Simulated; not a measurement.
Species: Th I. Configuration: [Rn] 6d2 7s2. All-electron calculation, scalar-relativistic Kohn-Sham, PBE, spin-polarised, spherical densities, point nucleus; open shells are filled with parallel spins first (spin-orbit coupling, left out, can overturn this in heavy ions). Program: a radial shooting solver on a logarithmic mesh with Libxc functionals.

Radial electron density D(r) = 4 pi r^2 rho(r):

r (bohr)  D(r) (e/bohr)    spin D(r)
0.003253          77.62   -0.0000313
0.00448           100.4   -0.0000551
0.006169          119.8    -0.000107
0.008496          129.0    -0.000221
0.0117            124.6    -0.000453
0.01611           114.7    -0.000812
0.02219           119.6    -0.000963
0.03056           149.9     0.000510
0.04208           175.4      0.00667
0.05795           158.2       0.0195
0.0798            139.0       0.0309
0.1108            164.8       0.0205
0.1526            146.3    -0.000725
0.2101            101.2       0.0249
0.2893            118.8       0.0570
0.3984            88.61      0.00469
0.5487            43.33       0.0548
0.7556            33.78        0.157
1.041             18.44      0.00221
1.433             9.711        0.123
1.973             5.765        0.665
2.718             2.547        0.791
3.743             1.225        0.451
5.154            0.4715        0.125
7.098           0.08762       0.0135
9.775          0.006222     0.000284
13.46         0.0001236  -0.00000629

D(r) has 4 maxima, at r = 0.00891, 0.0438, 0.122, 0.304 bohr, and minima at 0.0179, 0.0773, 0.215 bohr, inside which lie 1.85, 10.88, 30.00 electrons.

Timing: the run behind this needed 0.26 s (wall time) on one thread (processor not recorded).
